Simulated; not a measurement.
Sn22+, 28 electrons, occupied as [Ne] 3s1 3p6 3d10 4d1 (not the ground configuration).

Method: scalar-relativistic Kohn-Sham, exchange-only r2SCAN, spin-polarised, spherical densities, finite nucleus; open shells are filled with parallel spins first (spin-orbit coupling, left out, can overturn this in heavy ions); meta-GGA in the generalised Kohn-Sham scheme; Fermi nuclear charge, rms radius 4.6519 fm; computed with a radial shooting solver on a logarithmic mesh with Libxc functionals.

Energy parts (eV):
| part | energy |
|---|---|
| total | -161271.338 |
| kinetic | 168614.617 |
| electron-nucleus | -369870.089 |
| Hartree | 43780.195 |
| exchange | -3796.061 |

Orbitals (lengths in bohr, moments of r in powers of bohr; r(max) is where P^2 peaks):
| orbital | occ. | eigenvalue (eV) | <r> | r(max) | <r^4> |
|---|---|---|---|---|---|
| 1s up | 1 | -29784.13 | 0.02905 | 0.01877 | 3.409e-06 |
| 1s down | 1 | -29782.32 | 0.02905 | 0.01877 | 3.409e-06 |
| 2s up | 1 | -5094.312 | 0.1252 | 0.1059 | 0.0005867 |
| 2s down | 1 | -5092.258 | 0.1252 | 0.1059 | 0.0005866 |
| 2p up | 3 | -4643.834 | 0.1093 | 0.08483 | 0.0004215 |
| 2p down | 3 | -4641.816 | 0.1093 | 0.08483 | 0.0004214 |
| 3s up | 1 | -1501.700 | 0.3319 | 0.3039 | 0.02370 |
| 3s down | 0 | -1496.234 | 0.3320 | 0.3040 | 0.02372 |
| 3p up | 3 | -1352.429 | 0.3286 | 0.2966 | 0.02438 |
| 3p down | 3 | -1347.161 | 0.3286 | 0.2967 | 0.02436 |
| 3d up | 5 | -1127.473 | 0.3025 | 0.2462 | 0.02047 |
| 3d down | 5 | -1122.854 | 0.3021 | 0.2457 | 0.02035 |
| 4d up | 1 | -536.5360 | 0.7309 | 0.7050 | 0.5380 |
| 4d down | 0 | -527.3357 | 0.7301 | 0.7035 | 0.5400 |

The highest occupied level is 4d up at -536.54 eV. The configuration is held as typed, so some empty levels lie below it. The electron density at the nucleus is 1.94e+05 e/bohr^3 (large components only). Summed over all electrons, <r^2> = 2.684 bohr^2, which gives a Langevin (diamagnetic) susceptibility term of -2.13 x 10^-6 cm^3/mol. Spin moment in Bohr magnetons: 2. The spin density at the nucleus is 2021 e/bohr^3 (1s 15, 2s 6, 3s 2001). The density falls to 0.001 e/bohr^3 at r = 1.52 bohr.

Run on one thread of a shared host, so times are rough (Arm Neoverse N1): 0.16 s of CPU time, 0.16 s wall, 12 iterations on 2189 mesh points.
